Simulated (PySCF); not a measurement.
A species of formula C2H10BOP has this rotational fingerprint, computed with PBE0-D3(BJ)/def2-SVP geometry optimisation, gas phase (PySCF):

```
Rotational constants : A = 13218, B = 1381, C = 1300 MHz
Dipole components    : |μa| = 3.28 D, |μb| = 1.63 D, |μc| = 0.09 D
Inertial defect      : -15.40 u·Å²
κ                    : -0.99
```

Question: Which structure is it? (One computed conformer of each.)
A. `[CH3:1][CH2:2][O:3][BH2-:4][PH3+:5]` with C1–C2–O3–B4 178°, C2–O3–B4–P5 -176°
B. `[CH3:1][O+:2]([CH3:3])[BH2-:4][PH2:5]` with C1–O2–B4–P5 164°, O2–B4–P5–H -109° and 154°

Answer: A. It is CCO[BH2-][PH3+], a near-prolate asymmetric top. The candidates at the same level (rigid rotor, commonest isotopes):

```json
{"SMILES": "CCO[BH2-][PH3+]", "A (MHz)": "13218", "B (MHz)": "1381", "C (MHz)": "1300", "μa (D)": "3.28", "μb (D)": "1.63", "μc (D)": "0.09", "Δ (u·Å²)": "-15.40", "point group": "near Cs", "rotor": "near-prolate asymmetric top"}
{"SMILES": "C[O+](C)[BH2-]P", "A (MHz)": "7579", "B (MHz)": "1990", "C (MHz)": "1714", "μa (D)": "4.87", "μb (D)": "1.16", "μc (D)": "0.42", "Δ (u·Å²)": "-25.84", "point group": "C1", "rotor": "near-prolate asymmetric top"}
```

`C[O+](C)[BH2-]P` has B 44 % too high. No structure here is proved a minimum.

Of two timed runs behind this (PBE0-D3(BJ)/def2-SVP geometry optimisation; inputs of 15 atoms), the shorter took 51 s of wall time and the longer 78 s, on one thread of Arm Neoverse V2. The hosts were shared with other jobs, which can slow a run.
